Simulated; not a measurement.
The numbers below are computed, except where a source is named.
At, 85 electrons, occupied as [Xe] 4f14 5d9.75 6s2 6p5 6d0.25 (fractional occupations, a model configuration).

Level of theory: Dirac Kohn-Sham, PBEsol, spin-unpolarised, spherical densities, finite nucleus; open shells are shared between the two j in proportion to 2j + 1; Fermi nuclear charge, rms radius 5.5391 fm (a radial shooting solver on a logarithmic mesh with Libxc functionals).

Energy parts (eV):
part                       energy
total                  -623499.73
kinetic                 734992.69
electron-nucleus      -1585400.25
Hartree                 238048.43
exchange-correlation    -11140.59

Orbitals (lengths in bohr, moments of r in powers of bohr; r(max) is where P^2 peaks):
| orbital | occ. | eigenvalue (eV) | r(max) | <r^2> | <1/r> | small-component weight |
|---|---|---|---|---|---|---|
| 1s1/2 | 2 | -95642.62 | 0.009304 | 0.0003256 | 107.1 | 1.06e-01 |
| 2s1/2 | 2 | -17327.28 | 0.05458 | 0.004858 | 26.66 | 2.46e-02 |
| 2p1/2 | 2 | -16673.80 | 0.03965 | 0.003396 | 26.63 | 2.47e-02 |
| 2p3/2 | 4 | -14075.49 | 0.04771 | 0.004572 | 20.80 | 2.15e-02 |
| 3s1/2 | 2 | -4229.353 | 0.1536 | 0.03144 | 9.763 | 8.34e-03 |
| 3p1/2 | 2 | -3931.030 | 0.1428 | 0.02845 | 9.678 | 8.29e-03 |
| 3p3/2 | 4 | -3345.362 | 0.1590 | 0.03471 | 8.148 | 7.35e-03 |
| 3d3/2 | 4 | -2855.771 | 0.1231 | 0.02633 | 8.050 | 7.24e-03 |
| 3d5/2 | 6 | -2732.555 | 0.1275 | 0.02802 | 7.718 | 7.00e-03 |
| 4s1/2 | 2 | -998.0232 | 0.3441 | 0.1491 | 4.162 | 2.92e-03 |
| 4p1/2 | 2 | -866.7562 | 0.3409 | 0.1503 | 4.055 | 2.83e-03 |
| 4p3/2 | 4 | -720.3955 | 0.3734 | 0.1804 | 3.525 | 2.46e-03 |
| 4d3/2 | 4 | -506.6496 | 0.3632 | 0.1848 | 3.334 | 2.26e-03 |
| 4d5/2 | 6 | -479.3487 | 0.3729 | 0.1949 | 3.218 | 2.17e-03 |
| 4f5/2 | 6 | -200.7074 | 0.3252 | 0.2044 | 2.906 | 1.81e-03 |
| 4f7/2 | 8 | -194.2108 | 0.3296 | 0.2101 | 2.862 | 1.78e-03 |
| 5s1/2 | 2 | -188.8037 | 0.7369 | 0.6968 | 1.772 | 8.38e-04 |
| 5p1/2 | 2 | -141.7549 | 0.7670 | 0.7823 | 1.655 | 7.50e-04 |
| 5p3/2 | 4 | -111.7771 | 0.8415 | 0.9511 | 1.461 | 6.33e-04 |
| 5d3/2 | 3.9 | -44.6464 | 0.9487 | 1.384 | 1.202 | 4.45e-04 |
| 5d5/2 | 5.85 | -40.6864 | 0.9765 | 1.479 | 1.158 | 4.19e-04 |
| 6s1/2 | 2 | -21.4316 | 1.706 | 4.222 | 0.6724 | 1.54e-04 |
| 6p1/2 | 1.66667 | -10.8077 | 1.958 | 6.133 | 0.5561 | 1.05e-04 |
| 6p3/2 | 3.33333 | -7.6258 | 2.223 | 8.124 | 0.4779 | 7.85e-05 |
| 6d3/2 | 0.1 | -0.2709 | 22.32 | 527.7 | 0.05350 | 4.93e-07 |
| 6d5/2 | 0.15 | -0.2699 | 22.38 | 532.3 | 0.05275 | 4.55e-07 |

The highest occupied level is 6d5/2 at -0.270 eV. Summed over all electrons, <r^2> = 205.9 bohr^2, which gives a Langevin (diamagnetic) susceptibility term of -163 x 10^-6 cm^3/mol. The density falls to 0.001 e/bohr^3 at r = 4.56 bohr.

Empty levels of this run are not shown, since the potential may be unsettled where no density lies.

Run time: the run behind this needed 0.56 s (wall time) on one thread (processor not recorded).
